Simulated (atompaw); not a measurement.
Ti (Z = 22) PAW (atompaw): all-electron and pseudo phase curves

- Element: titanium (Ti)
- Generator: atompaw 4.2.0.5
- Type: PAW
- Functional: LDA (PW92)
- Relativity: scalar-relativistic
- Frozen core: [Ne]
- Valence charge: 12
- Reference configuration: 3s2 3p6 3d2 4s1 4p0 (charge +1)
- Partial waves: 3s (bound): rc 1.50 bohr; 4s (bound): rc 1.65 bohr; 3p (bound): rc 1.20 bohr; 4p (bound, empty): rc 1.75 bohr; 3d (bound): rc 2.75 bohr; 3d channel at -0.2 Ry: rc 2.75 bohr
- Local potential: troulliermartins scheme with l = 3 at -0.5 Ry, radius 1.90 bohr
- Core correction: smooth core density matched at 2.35 bohr
- Augmentation charge: besselshape compensation charge, radius 2.30 bohr; PAW radius 2.75 bohr; waves and projectors: custom polynom2 7 10 vanderbiltortho

The phase is arctan(r·u′/u) with u = r·R(r), unwrapped; energies in Ry, scanned from -7 to 5 Ry. A pole is an energy at which the radial function vanishes at the test radius. The pseudo phase is shifted by a multiple of π to meet the all-electron one at the reference energy, and phase errors are pseudo minus all-electron; the curves can meet again beyond the range given. Levels narrower than the energy grid can be missing from the lists of poles.

| channel | radius (bohr) | reference energy (Ry) | poles, all-electron | poles, pseudo | unbroken range about the reference energy with phases within 0.05 rad | phase error 1 Ry above the reference energy (rad) |
| --- | --- | --- | --- | --- | --- | --- |
| s | 2.76 | -0.78 | -5.09, 1.27 | -5.09, 1.27 | below 4.2 | -0.000 |
| p | 2.76 | -0.50 | -3.35, 2.12 | -3.35, 1.91, 4.08 | below 2.4 | -0.006 |
| d | 2.76 | -0.86 | -0.65, 3.45 | -0.64, 4.80 | below 0.8 | +0.001 |

Phases in the d channel:

```json
{"E (Ry)": "-7.00", "all-electron": "1.429", "pseudo": "1.432"}
{"E (Ry)": "-6.52", "all-electron": "1.423", "pseudo": "1.427"}
{"E (Ry)": "-6.04", "all-electron": "1.417", "pseudo": "1.420"}
{"E (Ry)": "-5.56", "all-electron": "1.410", "pseudo": "1.413"}
{"E (Ry)": "-5.08", "all-electron": "1.402", "pseudo": "1.405"}
{"E (Ry)": "-4.60", "all-electron": "1.392", "pseudo": "1.395"}
{"E (Ry)": "-4.12", "all-electron": "1.380", "pseudo": "1.384"}
{"E (Ry)": "-3.64", "all-electron": "1.366", "pseudo": "1.369"}
{"E (Ry)": "-3.16", "all-electron": "1.347", "pseudo": "1.351"}
{"E (Ry)": "-2.68", "all-electron": "1.322", "pseudo": "1.326"}
{"E (Ry)": "-2.20", "all-electron": "1.285", "pseudo": "1.288"}
{"E (Ry)": "-1.72", "all-electron": "1.216", "pseudo": "1.219"}
{"E (Ry)": "-1.24", "all-electron": "0.991", "pseudo": "0.994"}
{"E (Ry)": "-0.76", "all-electron": "-1.390", "pseudo": "-1.390"}
{"E (Ry)": "-0.28", "all-electron": "-1.792", "pseudo": "-1.792"}
{"E (Ry)": "0.20", "all-electron": "-1.978", "pseudo": "-1.976"}
{"E (Ry)": "0.68", "all-electron": "-2.323", "pseudo": "-2.294"}
{"E (Ry)": "1.16", "all-electron": "-3.341", "pseudo": "-3.147"}
{"E (Ry)": "1.64", "all-electron": "-4.206", "pseudo": "-4.049"}
{"E (Ry)": "2.12", "all-electron": "-4.478", "pseudo": "-4.374"}
{"E (Ry)": "2.60", "all-electron": "-4.599", "pseudo": "-4.512"}
{"E (Ry)": "3.08", "all-electron": "-4.670", "pseudo": "-4.587"}
{"E (Ry)": "3.56", "all-electron": "-4.723", "pseudo": "-4.636"}
{"E (Ry)": "4.04", "all-electron": "-4.769", "pseudo": "-4.671"}
{"E (Ry)": "4.52", "all-electron": "-4.817", "pseudo": "-4.698"}
{"E (Ry)": "5.00", "all-electron": "-4.876", "pseudo": "-4.721"}
```

The atompaw run behind this took 1.6 s of wall time on one thread (processor not recorded).
